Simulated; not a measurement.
Species: C3+. Configuration: [He] 2s1. All-electron calculation, non-relativistic Kohn-Sham, exchange-only LDA, spin-polarised, spherical densities, point nucleus; open shells are filled with parallel spins first. Program: a radial shooting solver on a logarithmic mesh with Libxc functionals.

Normalised radial functions P(r) = r R(r), r in bohr:

| r | 2s up |
|---|---|
| 0.0205 | 0.1412 |
| 0.02275 | 0.1546 |
| 0.02504 | 0.1678 |
| 0.02779 | 0.1830 |
| 0.03059 | 0.1980 |
| 0.03394 | 0.2152 |
| 0.03736 | 0.2319 |
| 0.04146 | 0.2508 |
| 0.04563 | 0.2690 |
| 0.05063 | 0.2892 |
| 0.05574 | 0.3082 |
| 0.06185 | 0.3289 |
| 0.06808 | 0.3478 |
| 0.07494 | 0.3662 |
| 0.08315 | 0.3850 |
| 0.09153 | 0.4008 |
| 0.1016 | 0.4157 |
| 0.1118 | 0.4266 |
| 0.124 | 0.4345 |
| 0.1365 | 0.4373 |
| 0.1515 | 0.4344 |
| 0.1668 | 0.4254 |
| 0.1851 | 0.4076 |
| 0.2037 | 0.3827 |
| 0.226 | 0.3457 |
| 0.2488 | 0.3014 |
| 0.2761 | 0.2418 |
| 0.3039 | 0.1759 |
| 0.3372 | 0.0926 |
| 0.3712 | 0.0053 |
| 0.4118 | -0.0992 |
| 0.4533 | -0.2032 |
| 0.503 | -0.3214 |
| 0.5537 | -0.4325 |
| 0.6095 | -0.5420 |
| 0.6763 | -0.6544 |
| 0.7444 | -0.7476 |
| 0.826 | -0.8319 |
| 0.9093 | -0.8897 |
| 1.009 | -0.9261 |
| 1.111 | -0.9328 |
| 1.232 | -0.9096 |
| 1.356 | -0.8611 |
| 1.505 | -0.7827 |
| 1.657 | -0.6917 |
| 1.838 | -0.5805 |
| 2.024 | -0.4739 |
| 2.245 | -0.3625 |
| 2.472 | -0.2697 |
| 2.743 | -0.1850 |
| 3.019 | -0.1233 |
| 3.35 | -0.0743 |
| 3.687 | -0.0435 |
| 4.091 | -0.0225 |
| 4.504 | -0.0112 |

2s up: eigenvalue -56.414 eV, 1 radial node at r = 0.373 bohr, <r> = 1.28 bohr, 90 % of the charge inside 1.97 bohr.

Time and hardware: the calculation behind this took 0.07 s of wall time on one thread (processor not recorded).
